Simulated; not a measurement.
Polarisabilities and homonuclear dispersion coefficients (atomic units). Calculated with a radial shooting solver on a logarithmic mesh with Libxc functionals: scalar-relativistic Kohn-Sham, LDA (Slater exchange, Perdew-Wang correlation), spin-polarised, spherical densities, finite nucleus; open shells are filled with parallel spins first (spin-orbit coupling, left out, can overturn this in heavy ions); Fermi nuclear charge, rms radius of each element as measured or else 0.836 A^(1/3) + 0.57 fm. Response by self-consistent Sternheimer equations with the Hartree and adiabatic LDA kernel, the relativistic mass of each level held fixed and spin-orbit coupling left out. For heavy and open-shell atoms this level of theory can miss by tens of per cent. "Uncoupled" leaves out the induced potential. Quadrupole and octupole values are given only where no p, d or f shell is open.

species      configuration  alpha1 (bohr^3)  alpha1, uncoupled  alpha2 (bohr^5)  alpha3 (bohr^7)     C6     C8  recommended alpha1
Cf3+              [Rn] 5f9            7.644              16.72                -                -  54.53      -                   -
V             [Ar] 3d3 4s2            82.71              155.2                -                -  865.5      -           87 +/- 10
In       [Kr] 4d10 5s2 5p1            73.22              104.7                -                -  733.2      -            65 +/- 4
Db       [Rn] 5f14 6d3 7s2            75.78              155.6                -                -  969.8      -            42 +/- 4
O             [He] 2s2 2p4            5.999              7.157                -                -  18.14      -         5.3 +/- 0.2
He                    [He]            1.658              1.808            3.580            18.64  1.865  21.46   1.38375 +/- 2e-05

Recommended values: Schwerdtfeger and Nagle, table of static dipole polarisabilities (2023 update), measured or computed.

Time and hardware: 6 timed runs behind this took 0.09 to 5 s of wall time each (median 1 s), on one thread (processor not recorded).
